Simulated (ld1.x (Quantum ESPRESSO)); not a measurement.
## Pseudopotential generation for boron: ultrasoft, LDA (PZ), scalar-relativistic.

B, ultrasoft, made with ld1.x (Quantum ESPRESSO) 7.5 (LDA (PZ), scalar-relativistic). Core [He], reference 2s2 2p1. Waves: 2s (bound): rcut 1.75, rcutus 1.85 bohr; 2s channel at 3.5 Ry: rcut 1.75, rcutus 1.85 bohr; 2p (bound): rcut 1.75, rcutus 2.05 bohr; 2p channel at 2.35 Ry: rcut 1.75, rcutus 2.05 bohr. Local part: all-electron potential smoothed inside 1.75 bohr (lloc = -1). Core correction: none. Augmentation charge: PSQ, radius 1.45 bohr.

Calculated quality:

- Cutoffs needed: 10 Ry and 15 Ry (the cutoffs (Ry, on a coarse ladder) from which the occupation-weighted sum of valence levels, in a spherical-Bessel basis at the reference potential, stays within 10 and 1 mRy of its value at 400 Ry)
- Ghost test: no extra level below or beside the all-electron valence levels (s, p, d, f tested) (spherical-Bessel basis up to 400 Ry, 20 bohr box)
- Configuration tests: test run stopped at test 1 of 9 (negative rho)
- Lowest eigenvalue of the overlap operator: 0.48 (p channel)
- Density cutoff estimated by the generator: 129 Ry

Generation and tests took about 0.48 s on one core of a shared server CPU.
